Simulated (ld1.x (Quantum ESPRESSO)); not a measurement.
## Which change was made? (Np, PAW)

```
Element                 : Np
Generator               : ld1.x (Quantum ESPRESSO) 7.5
Type                    : PAW
Functional              : PBEsol
Relativity              : non-relativistic
Frozen core             : [Xe] 4f14 5d10
Valence charge          : 15
Reference configuration : 5f4 6s2 6p6 6d1 7s1 7p0 (charge +1)
Partial waves           : 6s (bound): rcut 2.65, rcutus 3.00 bohr; 7s (bound): rcut 2.65, rcutus 3.00 bohr; 6p (bound): rcut 2.40, rcutus 2.65 bohr; 7p (bound, empty): rcut 2.40, rcutus 2.65 bohr; 6d (bound): rcut 2.45, rcutus 2.90 bohr; 6d channel at 2.95 Ry: rcut 2.45, rcutus 2.90 bohr; 5f (bound): rcut 1.05, rcutus 1.25 bohr; 5f channel at -0.5 Ry: rcut 1.05, rcutus 1.25 bohr
Local potential         : all-electron potential smoothed inside 2.75 bohr (lloc = -2)
Core correction         : a·sin(br)/r model core, default radius (ld1.x builds one for every PAW set, though the input has nlcc=.false.)
Augmentation charge     : PSQ, inside the norm-conserving radii
```

Cutoffs, loose and tight: the cutoffs (Ry, on a coarse ladder) from which the occupation-weighted sum of valence levels, in a spherical-Bessel basis at the reference potential, stays within 10 and 1 mRy of its value at 400 Ry. They do not see the model core or the augmentation charge, which bear on the density cutoff. Test errors are all-electron minus pseudo excitation energies from the reference, over the configurations 5f4 6s2 6p6 6d1 7s2 7p0; 5f4 6s2 6p6 6d1 7s0 7p0; 5f4 6s2 6p6 6d0 7s0 7p0; 5f5 6s2 6p6 6d1 7s0 7p0; 5f4 6s2 6p6 6d1 7s0 7p1; 5f4 6s2 6p6 6d2 7s1 7p0; 5f3 6s2 6p6 6d0 7s0 7p0; variants that change the core or the reference have their own tests. The largest error is taken over the tests solved by every variant that gives reliable tests at all, those not shown here included: 5f4 6s2 6p6 6d0 7s0 7p0; 5f4 6s2 6p6 6d1 7s0 7p0; 5f4 6s2 6p6 6d1 7s0 7p1; 5f5 6s2 6p6 6d1 7s0 7p0.

The base gives: outcome: generated, overlap not positive; bound ghosts: not determined (overlap not positive); largest test error (meV): -162.

(1) After one change the result is: outcome: generated, misses its reference levels by 7.58 eV; bound ghosts: not determined; largest test error (meV): +13385. Which change was it?
A. local potential all-electron potential smoothed inside 1.42 bohr (lloc = -2)
B. core [Rn], valence charge 7; reference 5f4 6d1 7s1 7p0; waves now 7s (bound): rcut 3.85, rcutus 4.10 bohr; 7s channel at 2.6 Ry: rcut 3.85, rcutus 4.10 bohr; 7p (bound): rcut 3.25, rcutus 3.80 bohr; 7p channel at 3.2 Ry: rcut 3.25, rcutus 3.80 bohr; 6d (bound): rcut 2.70, rcutus 3.45 bohr; 6d channel at 2.95 Ry: rcut 2.70, rcutus 3.45 bohr; 5f (bound): rcut 1.10, rcutus 1.45 bohr; 5f channel at -0.5 Ry: rcut 1.10, rcutus 1.45 bohr; local potential all-electron potential smoothed inside 3.50 bohr (lloc = -1); core correction Bessel-smoothed model core, default radius (core density twice the valence density)
C. waves 6s (bound): rcut 2.65, rcutus 2.82 bohr; 7s (bound): rcut 2.65, rcutus 2.82 bohr
D. type TM; waves now 6p (bound): rc 2.65 bohr; 6d (bound): rc 2.90 bohr; 5f (bound): rc 1.25 bohr; 6s (bound): rc 3.00 bohr; local potential the s channel; core correction none

## Answers

(1) D. The others give: waves 6s (bound): rcut 2.65, rcutus 2.82 bohr; 7s (bound): rcut 2.65, rcutus 2.82 bohr → outcome: generated; cutoff, loose: 90 Ry; cutoff, tight: 160 Ry; bound ghosts: none; largest test error (meV): -53 | local potential all-electron potential smoothed inside 1.42 bohr (lloc = -2) → outcome: generated; cutoff, loose: 90 Ry; cutoff, tight: 160 Ry; bound ghosts: s; largest test error (meV): test run stopped at test 1 of 7 (negative rho) | core [Rn], valence charge 7; reference 5f4 6d1 7s1 7p0; waves now 7s (bound): rcut 3.85, rcutus 4.10 bohr; 7s channel at 2.6 Ry: rcut 3.85, rcutus 4.10 bohr; 7p (bound): rcut 3.25, rcutus 3.80 bohr; 7p channel at 3.2 Ry: rcut 3.25, rcutus 3.80 bohr; 6d (bound): rcut 2.70, rcutus 3.45 bohr; 6d channel at 2.95 Ry: rcut 2.70, rcutus 3.45 bohr; 5f (bound): rcut 1.10, rcutus 1.45 bohr; 5f channel at -0.5 Ry: rcut 1.10, rcutus 1.45 bohr; local potential all-electron potential smoothed inside 3.50 bohr (lloc = -1); core correction Bessel-smoothed model core, default radius (core density twice the valence density) → outcome: failed: new_paw_hamiltonian: negative rho. A file whose overlap is not positive is unfit for use, and its test errors describe a broken file.

Time and hardware: 5 timed runs behind this (1 unconverged or failed) lasted 0.21 to 16 s of wall time each (median 11 s), on one thread (processor not recorded).
